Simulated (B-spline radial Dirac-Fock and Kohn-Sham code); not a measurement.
## Atomic SCF run for Ra⁷⁺

ΔSCF core binding energies without Breit or QED terms, calculated with a radial B-spline solver. Keys: rel is the Hamiltonian (dirac, or spin-free x2c and nr, where L3 and M5 stand for the whole 2p and 3d shells), method is hf or an exchange,correlation pair (spin-unpolarised, also for the hole states), nuc the nuclear model, radius_factor scales its radius, rmax is the box in bohr, h the logarithmic mesh step, order the B-spline order, points the quadrature points per cell, c_factor scales the speed of light, and damp, ndamp, maxit and tol steer the iteration. The run stops when the commutator error falls below 10·tol·max(1, Z/10), or the numerical noise floor, and the energy has settled to about 1e-8 Ha; the virial ratio is −V/T.

Input (task.json):

```json
{"items": [{"Z": 88, "q": 7, "cfg": [[1, 0, 2], [2, 0, 2], [2, 1, 6], [3, 0, 2], [3, 1, 6], [3, 2, 10], [4, 0, 2], [4, 1, 6], [4, 2, 10], [4, 3, 14], [5, 0, 2], [5, 1, 6], [5, 2, 10], [6, 0, 2], [6, 1, 1]], "A": 226, "rrms": 5.7211, "do": "settings", "holes": ["K", "L3", "M5"],
  "settings": [{"rel": "dirac", "method": "hf", "nuc": "fermi", "radius_factor": 1.0, "rmax": 45.0, "h": 0.3, "order": 8, "points": 10, "c_factor": 1.0, "maxit": 92, "damp": 0.5, "ndamp": 3, "tol": 1e-14}]}]}
```

Command: `python xray2_run.py task.json out`

Ground-state iterations:

```
iter   energy (Ha)        error
   1   -25005.81700347  2.92e+00
   2   -25015.81948466  3.73e-01
   3   -25017.08814361  1.28e-01
   4   -25017.18560626  4.59e-02
   5   -25017.19987980  1.12e-02
   6   -25017.20076468  3.14e-03
   7   -25017.20084926  4.80e-04
   8   -25017.20085035  5.62e-05
   9   -25017.20085036  2.15e-06
  10   -25017.20085036  1.68e-07
  11   -25017.20085036  1.56e-08
```

The ground state converged in 11 iterations, with total energy -25017.20085 Ha, virial ratio 1.83611 and highest orbital energy -88.50 eV. ΔSCF binding energies: K (1s) 104633.0 eV, L3 (2p3/2) 15587.4 eV, M5 (3d5/2) 3204.7 eV.

One setting is outside the advised range (tolerance below the noise), but here it does no visible harm: the result matches the run with default settings.
